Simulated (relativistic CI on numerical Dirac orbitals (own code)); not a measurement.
**Sensitivity of the levels of Cn⁷⁴⁺ to α and to the nuclear radius**

Computed by Dirac-Coulomb-Breit CI, orbitals from a KLI potential per configuration, derivatives by finite differences, unscaled Slater integrals, QED left out (own radial code, finite nucleus).

CI space (outside the closed core [Ar] 3d10): 4s²4p⁶4d², 4s²4p⁶4d4f, 4s²4p⁵4d³, 4s4p⁶4d²4f, 4s²4p⁶4f5s, 4s²4p⁶4f², 4s4p⁶4f³, 4p⁶4d⁴, 4p⁵4d⁵. Double excitations out of closed p, d and f shells are left out; levels of such configurations are missing from the list, as are those of other unlisted configurations, and high levels can miss mixing partners.

With x = (α/α₀)² − 1 an excitation energy changes as ω = ω₀ + qx; K = 2q/ω₀ is the relative enhancement. Terms are leading LS components, so labels can repeat. The field-shift factor is F = δν/δ⟨r²⟩ for the transition from the lowest level.

Lowest level 4s²4p⁶4d² ³F2.

| Level | ω₀ (cm⁻¹) | q (cm⁻¹) | F (GHz/fm²) |
| --- | --- | --- | --- |
| 4s²4p⁶4d² ³P0 | 133790 | 11910 | 7.02 |
| 4s²4p⁶4d² ³F3 | 1283115 | 1.373e+06 | 392 |
| 4s²4p⁶4d² ³P2 | 1340666 | 1.374e+06 | 396 |
| 4s²4p⁶4d² ³P1 | 1365608 | 1.379e+06 | 399 |
| 4s²4p⁶4d² ¹G4 | 1367098 | 1.373e+06 | 398 |
| 4s²4p⁵4d³ ³D°2 | 2500356 | 265300 | 438 |
| 4s²4p⁵4d³ ³P°1 | 2548677 | 280500 | 452 |
| 4s²4p⁵4d³ ³P°0 | 2552647 | 265200 | 454 |
| 4s²4p⁵4d³ ³F°3 | 2569271 | 263000 | 435 |
| 4s²4p⁶4d² ³F4 | 2612538 | 2.747e+06 | 787 |
| 4s²4p⁶4d² ¹D2 | 2660344 | 2.751e+06 | 792 |
| 4s²4p⁶4d² ¹S0 | 2786979 | 2.753e+06 | 794 |
| 4s²4p⁵4d³ ⁵F°3 | 3714374 | 1.63e+06 | 821 |

At this charge energies of transitions that change n are usually good to better than 1 %, and those within a shell (Δn = 0) to a few per cent.

Question: Which transition from the lowest level has the largest |K|?

Answer: 4s²4p⁶4d² ³F3 at 1283115 cm⁻¹, K = 2.14.
